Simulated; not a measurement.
Reactions of `[OH][GeH]([SH])[CH2]F`.

Computed with an electronic-structure code on PBE0-D4/def2-TZVP structures; ΔE is electronic, products minus reactants. CCSD(T)/CBS is the MP2 limit (def2-TZVPP, def2-QZVPP) plus CCSD(T) − MP2 in def2-TZVPP, frozen cores. This one scheme is used for every species. DFT in def2-TZVPP. Triplets are unrestricted, without spin–orbit coupling. For Ge, Se outer-core shells are correlated without core-valence functions, which leaves a few kJ/mol of doubt a bond. Scalar relativity is left out up to krypton. Each species was taken in one conformer, which may not be the lowest.

```tsv
reaction	CCSD(T)/CBS(def2) (eV)
`[OH][GeH]([SH])[CH2]F` + H–F → `[OH][GeH]([F])[SH]` + `CF`	-0.97
`[OH][GeH]([SH])[CH2]F` + H₂O → `[OH][GeH]([OH])[CH2]F` + H₂S	0.16
`[OH][GeH]([SH])[CH2]F` + NH₃ → `[NH2][GeH]([OH])[SH]` + `CF`	-0.42
`[OH][GeH]([SH])[CH2]F` + H₂Se → `[OH][GeH]([SH])[SeH]` + `CF`	?
`[OH][GeH]([SH])[CH2]F` + SiH₄ → `[OH][GeH]([SiH3])[SH]` + `CF`	-0.43
`[OH][GeH]([SH])[CH2]F` + `CB(O)O` → `CB(O)OCF` + `[OH][GeH2][SH]`	?
`[OH][GeH]([SH])[CH2]F` → `[CH2]` (triplet) + `[OH][GeH]([F])[SH]`	2.95
```

Fill in the missing values. (An estimate is asked.)

The calculation gave: `[OH][GeH]([SH])[CH2]F` + H₂Se → `[OH][GeH]([SH])[SeH]` + `CF`: -0.93 eV; `[OH][GeH]([SH])[CH2]F` + `CB(O)O` → `CB(O)OCF` + `[OH][GeH2][SH]`: +0.17 eV.

Largest T1 diagnostic: 0.012, for `CB(O)OCF`.

Wall times of runs on species here (2 to 12 atoms): PBE0-D4/def2-TZVPP single point (17 runs), 0.15 to 4.6 s each; MP2/def2-QZVPP single point (8 runs), 19 to 34 s each. They ran on 2 to 4 threads of various AMD EPYC, Arm Neoverse and Intel Xeon processors (where recorded). Some hosts were shared, so the times are rough. The program was a development build.
